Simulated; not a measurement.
A set of 12 reactions (substitution), with CCSD(T)/CBS values in kJ/mol:

| reaction | ΔE |
| --- | --- |
| `[SiH3]/C=C(\[SiH3])Cl` + H–F → `F/C(Cl)=C\[SiH3]` + SiH₄ | 76.1 |
| `B/C=C/O[SiH3]` + H₂S → `[SiH3]O/C=C\S` + BH₃ | 92.2 |
| `C=C(S)C[SeH]` + H–F → `C=C(S)CF` + H₂Se | 49.2 |
| `CC1=CC1C` + H–F → `CC1=CC1F` + CH₄ | 9.5 |
| `CC#CC=O` + `N[SiH](S)Cl` → `CN[SiH](S)Cl` + `C#CC=O` | 65.2 |
| `CC(C)[O][Sn][F]` + `C[CH](C)[Ga]([OH])[SH]` → `CC(C)[O][Ga]([SH])[CH](C)C` + `[OH][Sn][F]` | 14.9 |
| `CC#[C][GeH2][OH]` + `O[SiH](O)S` → `CS[SiH](O)O` + `C#[C][GeH2][OH]` | 39.1 |
| `F[CH]([GeH3])Br` + H–F → `F[CH](F)[GeH3]` + HBr | 16.4 |
| `C[S][In]([Cl])[Cl]` + `N[SiH](O)S` → `CS[SiH](N)O` + `[SH][In]([Cl])[Cl]` | -0.9 |
| `C[O][Zr]([CH3])([I])[I]` + `[OH][Al]([F])[Cl]` → `C[O][Al]([F])[Cl]` + `[CH3][Zr]([OH])([I])[I]` | 22.1 |
| `FC#C[CH2][GeH3]` + H₂S → `S[CH2][GeH3]` + `C#CF` | 31.0 |
| `C[Se][InH2]` + `CB(N)O` → `CNB(C)O` + `[SeH][InH2]` | 29.1 |

Computed with an electronic-structure code on PBE0-D4/def2-TZVP structures; ΔE is electronic, products minus reactants. CCSD(T)/CBS adds triple-zeta CCSD(T) − MP2 to the extrapolated MP2 energy (def2 sets, frozen cores). This one scheme is used for every species. Double bonds are as drawn, so ΔE can hold a change between cis and trans. DFT in def2-TZVPP. B3LYP here is the variant with VWN-RPA as its local correlation; programs differ in this. def2 core potentials past Kr. For Br, Ga, Ge, I, In, Se, Sn, Zr outer-core shells are correlated without core-valence functions, which leaves a few kJ/mol of doubt a bond. Scalar relativity is left out up to krypton. Each species was taken in one conformer, which may not be the lowest.

Give the mean, mean absolute and largest difference (level minus CCSD(T)/CBS, kJ/mol) for: PBE-D4, PBE0-D4, B3LYP-D4, ωB97X-V, ωB97M-V, B2PLYP, PBE, PBE0, B3LYP, MP2/def2-TZVPP, SCS-MP2/def2-TZVPP, MP2/def2-QZVPP, HF/CBS(def2), CCSD/CBS(def2). (Best estimate.)

The calculation gave: 
| level | mean | mean absolute | largest |
| --- | --- | --- | --- |
| PBE-D4 | -2.5 | 6.8 | -20.4 |
| PBE0-D4 | -2.1 | 6.6 | -15.8 |
| B3LYP-D4 | -4.4 | 7.0 | -17.6 |
| ωB97X-V | -7.0 | 8.5 | -24.9 |
| ωB97M-V | -5.2 | 7.3 | -19.7 |
| B2PLYP | -3.6 | 7.3 | -20.3 |
| PBE | -3.8 | 9.9 | -29.4 |
| PBE0 | -3.2 | 9.3 | -23.8 |
| B3LYP | -6.6 | 12.1 | -32.1 |
| MP2/def2-TZVPP | 3.5 | 3.7 | 12.1 |
| SCS-MP2/def2-TZVPP | -0.7 | 2.2 | -8.4 |
| MP2/def2-QZVPP | 4.4 | 4.5 | 15.0 |
| HF/CBS(def2) | -10.4 | 14.6 | -41.8 |
| CCSD/CBS(def2) | -1.1 | 1.8 | -5.4 |

The largest T1 diagnostic in the set is 0.018, for `[OH][Sn][F]` (customary mark 0.02).

CCSD(T)/CBS is a level of theory with its own doubt, and the functionals carry their triple-zeta basis error, so these figures describe this set and don't rank the functionals.

Wall times of runs on species here (2 to 24 atoms): PBE-D4/def2-TZVPP single point (44 runs), 0.2 to 15 s each on 2 to 4 threads, plus one NVIDIA H100 GPU for 5 of the runs; CCSD(T)/def2-QZVPP single point (12 runs), 0.75 to 86 s each on 2 to 4 threads, plus one NVIDIA H100 GPU for 4 of the runs; MP2/def2-QZVPP single point (32 runs), 5.5 to 56 s each on 2 to 4 threads, plus one NVIDIA H100 GPU for 5 of the runs; CCSD(T)/def2-TZVPP single point (44 runs), 0.25 s to 5.7 min each on 2 to 4 threads, plus one NVIDIA H100 GPU for 7 of the runs. They ran on various AMD EPYC, Arm Neoverse and Intel Xeon processors (where recorded). Some hosts and some GPUs were shared, and the program was a development build.
